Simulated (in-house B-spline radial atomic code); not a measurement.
Ionisation energies along the 55-electron series, configuration [Kr] 4d10 4f9, as differences of self-consistent energies. Dirac energy differences include first-order Breit, QED and recoil terms. NIST's values go from ground level to ground level; the uncertainty of those that are theory runs from under 0.1 % in few-electron ions to several per cent in heavy many-electron ones. Computed with an all-electron radial atomic-structure program (B-spline basis): Dirac-Hartree-Fock, average of the configuration, finite nuclei.

For ions that NIST doesn't list, the configuration is carried over from the isoelectronic series.

| ion | configuration after | ionisation energy (eV) | IE/(q+1)² (eV) | Breit and QED recoil part (eV) | tabulated value (eV) | tabulated kind | computed minus tabulated (eV) |
| --- | --- | --- | --- | --- | --- | --- | --- |
| Np38+ | [Kr] 4d10 4f8 | 1703.2 | 1.1198 | -0.3033 | 1670 | tabulated theory | 33 |
| Pu39+ | [Kr] 4d10 4f8 | 1783.8 | 1.1149 | -0.34191 | 1740 | tabulated theory | 44 |
| Am40+ | [Kr] 4d10 4f8 | 1866.0 | 1.1101 | -0.38267 | 1820 | tabulated theory | 46 |
| Cm41+ | [Kr] 4d10 4f8 | 1950.0 | 1.1054 | -0.42559 | 1890 | tabulated theory | 60 |
| Bk42+ | [Kr] 4d10 4f8 | 2035.7 | 1.101 | -0.47083 | 1970 | tabulated theory | 66 |
| Cf43+ | [Kr] 4d10 4f8 | 2123.1 | 1.0966 | -0.5184 | 2050 | tabulated theory | 73 |
| Es44+ | [Kr] 4d10 4f8 | 2212.2 | 1.0924 | -0.56832 | 2130 | tabulated theory | 82 |
| Fm45+ | [Kr] 4d10 4f8 | 2303.0 | 1.0884 | -0.62067 | 2210 | tabulated theory | 93 |
| Md46+ | [Kr] 4d10 4f8 | 2395.5 | 1.0844 | -0.67546 | 2290 | tabulated theory | 106 |
| No47+ | [Kr] 4d10 4f8 | 2489.8 | 1.0806 | -0.73276 | 2380 | tabulated theory | 110 |
| Lr48+ | [Kr] 4d10 4f8 | ? | ? | ? | ? | tabulated theory | ? |
| Rf49+ | [Kr] 4d10 4f8 | 2683.4 | 1.0734 | -0.85511 | - | - | - |
| Db50+ | [Kr] 4d10 4f8 | 2782.8 | 1.0699 | -0.92023 | - | - | - |
| Sg51+ | [Kr] 4d10 4f8 | 2883.8 | 1.0665 | -0.98807 | - | - | - |
| Bh52+ | [Kr] 4d10 4f8 | 2986.6 | 1.0632 | -1.0587 | - | - | - |
| Hs53+ | [Kr] 4d10 4f8 | 3091.1 | 1.06 | -1.1321 | - | - | - |
| Mt54+ | [Kr] 4d10 4f8 | 3197.3 | 1.057 | -1.2084 | - | - | - |
| Ds55+ | [Kr] 4d10 4f8 | 3305.2 | 1.0539 | -1.2876 | - | - | - |
| Rg56+ | [Kr] 4d10 4f8 | 3414.8 | 1.051 | -1.3699 | - | - | - |
| Cn57+ | [Kr] 4d10 4f8 | ? | ? | ? | - | - | - |
| Fl59+ | [Kr] 4d10 4f8 | ? | ? | ? | - | - | - |
| Mc60+ | [Kr] 4d10 4f8 | 3870.2 | 1.0401 | -1.7313 | - | - | - |
| Lv61+ | [Kr] 4d10 4f8 | 3988.3 | 1.0375 | -1.8302 | - | - | - |
| Ts62+ | [Kr] 4d10 4f8 | 4108.1 | 1.035 | -1.9328 | - | - | - |
| Og63+ | [Kr] 4d10 4f8 | 4229.6 | 1.0326 | -2.0391 | - | - | - |

Question: Fill in the row of Lr48+.

Answer: ionisation energy (eV): 2585.7; IE/(q+1)² (eV): 1.0769; Breit and QED recoil part (eV): -0.79265; tabulated value (eV): 2470; computed minus tabulated (eV): 116.

Question: Fill in the row of Cn57+.

Answer: ionisation energy (eV): 3526.1; IE/(q+1)² (eV): 1.0482; Breit and QED recoil part (eV): -1.4553.

Question: Fill in the row of Fl59+.

Answer: ionisation energy (eV): 3753.8; IE/(q+1)² (eV): 1.0427; Breit and QED recoil part (eV): -1.6359.

Where a p, d or f electron is removed, the computed value is a mean over both j, so part of the spin-orbit splitting enters the gap to the tabulated one, beside averaging over terms, missing correlation and the tabulated value's own uncertainty.

Run times: 50 timed runs behind this needed 0.53 to 1.5 s of wall time each (median 0.85 s), on one thread (processor not recorded).
